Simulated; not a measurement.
Reaction (formal exchange of groups at the Se–Ge bond): `C[O][GeH]([CH3])[SeH]` + `O=CO` → `O=C(O)[SeH]` + `C[O][GeH2][CH3]`

Program: an electronic-structure code. Geometries: PBE0-D4/def2-TZVP. ΔE: electronic, gas phase. CCSD(T)/CBS is the MP2 limit (def2-TZVPP, def2-QZVPP) plus CCSD(T) − MP2 in def2-TZVPP, frozen cores. This one scheme is used for every species. DFT in def2-TZVPP. For Ge, Se outer-core shells are correlated without core-valence functions, which leaves a few kJ/mol of doubt a bond. Scalar relativity is left out up to krypton. One conformer a species, not always the lowest.

CCSD(T)/CBS gives +97.3 kJ/mol.

(1) Another level gave +93.8 kJ/mol. Which?
A. PBE0-D4/def2-TZVPP
B. r2SCAN-D4/def2-TZVPP
C. MP2/def2-TZVPP
D. PBE/def2-TZVPP

Largest T1 diagnostic among the species: 0.016.

Results:

(1) A. PBE0-D4 93.8, r2SCAN-D4 87.6, MP2/def2-TZVPP 98.2, PBE 83.3 kJ/mol.

From PBE to PBE0 (25 % exact exchange), in def2-TZVPP and without D4, ΔE moves by +6.7 kJ/mol. The D4 term adds +5.9 kJ/mol with B3LYP and +3.8 kJ/mol with PBE0; it sums over pairs of atoms, weighted by their polarisabilities, and B3LYP, whose exchange is more repulsive, gets the larger term.

B3LYP here is the variant with VWN-RPA as its local correlation; programs differ in this.

CCSD(T)/CBS has its own doubt, a few kJ/mol and more with outer-core shells, so smaller differences from it don't rank the levels.

Wall times of runs on species here (5 to 13 atoms): PBE0-D4/def2-TZVPP single point (4 runs), 1.6 to 15 s each on 2 to 4 threads, plus one NVIDIA H100 GPU for one of the runs; CCSD(T)/def2-QZVPP single point, 8 min on 2 threads. They ran on various AMD EPYC and Intel Xeon processors. The hosts and some GPUs were shared with other jobs. The program was a development build.
